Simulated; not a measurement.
`CC[O][Sb]([SiH3])[Cl]` + HCl → `[SiH3][Sb]([Cl])[Cl]` + `CCO`  (ligand exchange at the Sb–O bond)

Calculated with an electronic-structure code (gas phase, PBE0-D4/def2-TZVP geometries, no zero-point term in ΔE). CCSD(T)/CBS adds triple-zeta CCSD(T) − MP2 to the extrapolated MP2 energy (def2 sets, frozen cores). This one scheme is used for every species. Functionals use def2-TZVPP. def2 core potentials past Kr. For Sb outer-core shells are correlated without core-valence functions, which leaves a few kJ/mol of doubt a bond. One conformer a species, not always the lowest.

```csv
level,ΔE (kJ/mol),difference from CCSD(T)/CBS
revPBE-D4,-51.9,-1.8
B2PLYP,-53.5,-3.4
revPBE,-63.2,-13.1
r2SCAN,-56.5,-6.4
r2SCANh,-59.0,-8.9
r2SCAN0,-62.4,-12.3
RPA@PBE/def2-TZVPP,-40.0,10.1
SCS-MP2/def2-TZVPP,-46.2,3.9
HF/def2-QZVPP,-69.0,-18.9
SCS-MP2/def2-QZVPP,-49.3,0.8
CCSD(T)/CBS,-50.1,0
```

Largest T1 diagnostic among the species: 0.014.

The D4 term adds +7.8 kJ/mol with B3LYP and +4.9 kJ/mol with PBE0; it sums over pairs of atoms, weighted by their polarisabilities, and B3LYP, whose exchange is more repulsive, gets the larger term. At CCSD(T), def2-SVP lies +5.3 kJ/mol from the extrapolated value and def2-TZVPP +5.6 kJ/mol.

B3LYP here is the variant with VWN-RPA as its local correlation; programs differ in this.

CCSD(T)/CBS has its own doubt, a few kJ/mol and more with outer-core shells, so smaller differences from it don't rank the levels.

Wall-clock times of runs on species here (2 to 14 atoms): revPBE-D4/def2-TZVPP single point (4 runs), 0.2 to 7 s each on 2 threads, plus one NVIDIA H100 GPU for one of the runs; PBE0-D4/def2-TZVP vibrational analysis (4 runs), 1.5 s to 7 min each on 2 threads, plus one NVIDIA H100 GPU for one of the runs. The processor was AMD EPYC 7R13 (where recorded). Some hosts and some GPUs were shared with other jobs. The program was a development build.
